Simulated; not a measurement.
Rh+, configuration [Kr] 4d8 (the NIST ground configuration). All-electron calculation, Dirac Kohn-Sham, PBEsol, spin-unpolarised, spherical densities, finite nucleus; open shells fill j = l - 1/2 first; Fermi nuclear charge, rms radius 4.4945 fm. Program: a radial shooting solver on a logarithmic mesh with Libxc functionals.

Unscreened Slater integrals over Kohn-Sham orbitals (cm^-1). Large and small components are both included.

\begin{tabular}{lr}
integral & value \\ \hline
F0(4d5/2,4d5/2) & 129070 \\
F2(4d5/2,4d5/2) & 62874 \\
F4(4d5/2,4d5/2) & 40579 \\
F0(4d5/2,4d3/2) & 129960 \\
F2(4d5/2,4d3/2) & 63335 \\
G2(4d5/2,4d3/2) & 63308 \\
G4(4d5/2,4d3/2) & 40874 \\
F0(4d5/2,4p3/2) & 149210 \\
F2(4d5/2,4p3/2) & 71329 \\
G1(4d5/2,4p3/2) & 88740 \\
G3(4d5/2,4p3/2) & 53788 \\
F0(4d5/2,4p1/2) & 150680 \\
G3(4d5/2,4p1/2) & 53108 \\
F0(4d3/2,4d3/2) & 130880 \\
F2(4d3/2,4d3/2) & 63817 \\
F0(4d3/2,4p3/2) & 150550 \\
F2(4d3/2,4p3/2) & 72329 \\
G1(4d3/2,4p3/2) & 90292 \\
G3(4d3/2,4p3/2) & 54756 \\
F0(4d3/2,4p1/2) & 152060 \\
G1(4d3/2,4p1/2) & 89333 \\
F0(4p3/2,4p3/2) & 180810 \\
F2(4p3/2,4p3/2) & 94547 \\
F0(4p3/2,4p1/2) & 183410 \\
G2(4p3/2,4p1/2) & 95676 \\
F0(4p1/2,4p1/2) & 186160 \\
\end{tabular}

Cost: the run behind this took 0.11 s of wall time on one thread (processor not recorded).
